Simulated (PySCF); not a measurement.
Excitations are Tamm–Dancoff values on a coarser integration grid. The basis has no diffuse functions, so Rydberg states are missing or too high.

Cartesian coordinates (Å):
```xyz
5

N      0.8067    -0.3050     0.1155
C     -0.5190    -0.1416     0.1710
O     -0.1607     0.7364    -0.6150
H      1.3307     0.2222     0.8366
H     -1.4597    -0.5175     0.5781
```
Charge +1, spin multiplicity 1.

Q: Give the S1–T1 gap (TDA), total energy and HOMO at the level M06-2X/def2-TZVP (PySCF 2.14.0).

A: 
```
Quantity               Value
---------------  -----------
S1–T1 gap (TDA)      1.05 eV
total energy     -4593.62 eV
HOMO               -18.51 eV
```
